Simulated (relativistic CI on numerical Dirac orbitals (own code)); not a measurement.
# One change at a time: W IV

Base calculation: Dirac-Coulomb-Breit CI, orbitals from a KLI potential per configuration, QED by a radiative potential, valence Slater integrals scaled by 0.85, P86 correlation energy added to each configuration.

CI space (outside the closed core [Kr] 4d10 4f14 5s2): 5p6.5d3, 5p6.5d2.6s, 5p6.5d.6s2, 5p6.5d2.6p, 5p6.5d2.5f, 5p6.5d.6s.6p, 5p6.5d2.5g, 5p6.5d2.6d, 5p6.5d2.7s, 5p6.5d.5f2, 5p6.5d2.7p, 5p6.5d.6p2, 5p5.5d4, 5p6.5d2.7d, 5p6.5d.6s.7s, 5p6.5d2.6f. Levels of other configurations are missing.

The table holds the lowest level and the next 21 that come first among the levels of their name and hold over 55 % of one term.

```tsv
Level	Base (cm⁻¹)	Shift (cm⁻¹)
5p6.5d3 4F_3/2	0.0	0.0
5p6.5d3 4F_5/2	2986.3	-88.3
5p6.5d3 4F_7/2	5901.0	-151.5
5p6.5d3 4F_9/2	8408.9	-185.7
5p6.5d3 4P_1/2	11760.3	-59.8
5p6.5d3 2G_7/2	14854.4	-207.2
5p6.5d3 4P_5/2	16539.2	-156.6
5p6.5d3 2P_1/2	17726.2	-188.7
5p6.5d3 2H_11/2	21660.3	-317.3
5p6.5d3 2D_5/2	22108.0	-234.4
5p6.5d3 2F_5/2	28104.1	-216.2
5p6.5d3 2F_7/2	28301.7	-242.2
5p6.5d2.6s 4F_3/2	36758.4	-331.5
5p6.5d2.6s 4F_5/2	38930.2	-328.6
5p6.5d2.6s 4F_7/2	42510.3	-337.5
5p6.5d3 2D_3/2	43205.0	-234.7
5p6.5d2.6s 4F_9/2	46391.9	-341.9
5p6.5d2.6s 4P_1/2	49583.1	-322.1
5p6.5d2.6s 4P_3/2	51406.6	-320.4
5p6.5d2.6s 2D_3/2	55674.6	-228.8
5p6.5d2.6s 2F_7/2	56631.7	-211.6
5p6.5d2.6s 2D_5/2	59586.0	-264.7
```

Correlation outside the listed configurations is missing or only estimated. Rates and lifetimes follow the computed energies, as ν³ (E1, M1) or ν⁵ (E2), and can be off by large factors. Over the whole run, shown here or not, 43 excited levels up to 116110 cm⁻¹ could be paired with measured ones (the extract of the measured tables used here holds 67 up to that energy). Computed and measured energies differ by 2896 cm⁻¹ on average and 24686 at most. Of these pairs 14 are doubtful; for the other 29 the mean difference is 2464 cm⁻¹ and the largest 6785. Even a pair in which no doubt was found can be wrongly paired or wrongly tabulated, most likely where its miss stands apart from the others of its configuration. Levels without a partner can miss by more.

The 5 pairs that miss most, in cm⁻¹ above the ground level. Purity is the weight of the leading LS term in the computed level. A pair is called doubtful where the pairing or the tabulated value may be wrong.

| Level | Measured | Computed | Miss | Purity (%) | Paired by | Pairing |
| --- | --- | --- | --- | --- | --- | --- |
| 5p6.5d3 2D_3/2 | 18519 | 43205 | +24686 | 98 | term and order | doubtful: the name repeats in the configuration |
| 5p6.5d2.6s 2P_1/2 | 59628 | 63877 | +4249 | 89 | term | no doubt found |
| 5p6.5d.6s2 2D_3/2 | 87172 | 93957 | +6785 | 94 | term | no doubt found |
| 5p6.5d.6s2 2D_5/2 | 94725 | 100943 | +6218 | 95 | term | no doubt found |
| 5p6.5d2.6p 2G°_7/2 | 108872 | 113464 | +4592 | 56 | term and parent | doubtful: the computed level holds only 56 % of that term |

Measured levels: as listed in J. Phys. B 45, 035001 (2012).

**Question.** One thing was changed in a second run, which moved the levels as shown. Which?
A. one mean potential for all configurations
B. only the first configuration
C. QED terms removed
D. valence Slater integrals scaled by 0.75
E. configuration mixing switched off
F. no correlation estimate
G. Breit term removed

**Answer.** A. One mean potential for all configurations. One potential for all configurations removes the relaxation of the orbitals, which moves whole configurations and changes the integrals a little.

LS names give the leading component of a level, which can be under half, so a name can repeat, a term be missing and a line seem to break the LS rules.

Of two timed runs behind this, the shorter took 0.77 s of wall time and the longer 2.2 s, on one thread (processor not recorded).
